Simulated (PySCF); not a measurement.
Gas-phase reaction: B(OCH3)3 + B2O3 + 3 HCOOH → 3 HBO2 + 3 CH3COOH

Computed with PySCF and rigid-rotor harmonic-oscillator thermochemistry at 1 bar. † marks an energy on the PBE0/def2-TZVP geometry and frequencies; other levels use their own. 6-31G* has spherical d functions here. All species are closed-shell singlets. B3LYP is the form with VWN-RPA correlation.

M06-2X/def2-TZVP† gives ΔH°(298 K) = -34 kJ.

What do HF/def2-TZVP†, B3LYP/6-31G*, PBE/def2-TZVP† give?

HF/def2-TZVP†: -39 kJ; B3LYP/6-31G*: 15 kJ; PBE/def2-TZVP†: -70 kJ. For scale, ΔH°(298 K) is -34 kJ at this level, -58 kJ at ωB97M-V/def2-TZVP†, and runs from -78 to 15 kJ over the 16 levels computed.
